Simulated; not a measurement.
Consider the redistribution: `C[O][Al]([OH])[O][SiH3]` + `C[N](C)[Ge][OH]` → `C[O][Al]([O][SiH3])[N](C)C` + `[OH][Ge][OH]`.

Program: an electronic-structure code. Geometries: PBE0-D4/def2-TZVP. ΔE: electronic, gas phase. CCSD(T)/CBS adds triple-zeta CCSD(T) − MP2 to the extrapolated MP2 energy (def2 sets, frozen cores). DFT in def2-TZVPP. For Ge outer-core shells are correlated without core-valence functions, which leaves a few kJ/mol of doubt a bond. Scalar relativity is left out up to krypton. Each species was taken in one conformer, which may not be the lowest.

```json
{"species": "`C[O][Al]([OH])[O][SiH3]`", "B97M-V energy (Eh)": "-800.04879"}
{"species": "`C[N](C)[Ge][OH]`", "B97M-V energy (Eh)": "-2287.09839"}
{"species": "`C[O][Al]([O][SiH3])[N](C)C`", "B97M-V energy (Eh)": "-858.79787"}
{"species": "`[OH][Ge][OH]`", "B97M-V energy (Eh)": "-2228.33944"}
```

**Question.** Work out ΔE.

**Answer.** ΔE = (-858.79787) + (-2228.33944) − (-800.04879) − (-2287.09839) = 0.00987 Eh = +25.9 kJ/mol. CCSD(T)/CBS gives +34.4 kJ/mol.

Largest T1 diagnostic among the species: 0.015.

In def2-TZVPP, CCSD(T) changes the Hartree–Fock value by +8.9 kJ/mol (the triples alone add +1.7 kJ/mol) and MP2 changes it by +12.1 kJ/mol. Leaving LDA and LC-ωPBE aside and taking each functional with its dispersion term where it has one, the values, not all of them listed here, spread over 8.9 kJ/mol, from ωB97X-V to PBE-QIDH. LDA lies +4.8 kJ/mol from PBE without D4.

Wall-clock times of runs on species here (5 to 20 atoms): PBE0-D4/def2-TZVPP single point (4 runs), 1.4 to 3.2 s each on 2 to 4 threads, plus one NVIDIA H100 GPU for 2 of the runs; PBE0-D4/def2-TZVP vibrational analysis (3 runs), 34 s to 3 min each on 2 to 4 threads, plus one NVIDIA H100 GPU for one of the runs. They ran on AMD EPYC 7R13 or Arm Neoverse V2 (where recorded). Some hosts and some GPUs were shared, and the program was a development build.
